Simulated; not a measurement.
Two isomers of CH5Cl2NSi: A = `C[Si](N)(Cl)Cl`, B = `CN[SiH](Cl)Cl`.

Isolated molecules relaxed with PBE0-D4/def2-TZVP; ΔE leaves out vibrations. CBS: MP2 limit from def2 TZ/QZ plus the TZ coupled-cluster correction, frozen cores. DFT in def2-TZVPP. Each species was taken in one conformer, which may not be the lowest.

Which isomer does CCSD(T)/CBS put lower? Give the gap. (An estimate is asked.)

Computed: A, by 22.3 kcal/mol.

Give E(B) − E(A) in kcal/mol with BLYP-D4, CCSD(T)/def2-SVP, B2PLYP, CCSD/def2-TZVPP, PBE-D4, r2SCAN-D4, LDA (SPW92). (Best estimate.)

The calculation gave: BLYP-D4 21.1, CCSD(T)/def2-SVP 17.8, B2PLYP 21.5, CCSD/def2-TZVPP 21.5, PBE-D4 21.8, r2SCAN-D4 23.0, LDA (SPW92) 21.7. None reverses the order clearly.

Does the order hold for the free energy at 298.15 K (harmonic terms from PBE0-D4)? (An estimate is asked.)

The calculation gave: Yes: G(B) − G(A) = +22.2 kcal/mol, for one conformer each.

Largest T1 diagnostic: 0.009.

At CCSD(T), def2-SVP lies −4.5 kcal/mol from the extrapolated value and def2-TZVPP −0.6 kcal/mol. Leaving LDA and LC-ωPBE aside and taking each functional with its dispersion term where it has one, the values, not all of them listed here, spread over 2.5 kcal/mol, from BLYP-D4 to B97M-V.

Wall-clock times of runs on species here (10 atoms): BLYP-D4/def2-TZVPP single point (2 runs), 1.8 to 2.5 s each; PBE0-D4/def2-TZVP vibrational analysis (2 runs), 2.3 to 2.9 min each. They ran on 4 threads of Arm Neoverse V1 or Intel Xeon Platinum 8488C. The hosts were shared with other jobs. The program was a development build.
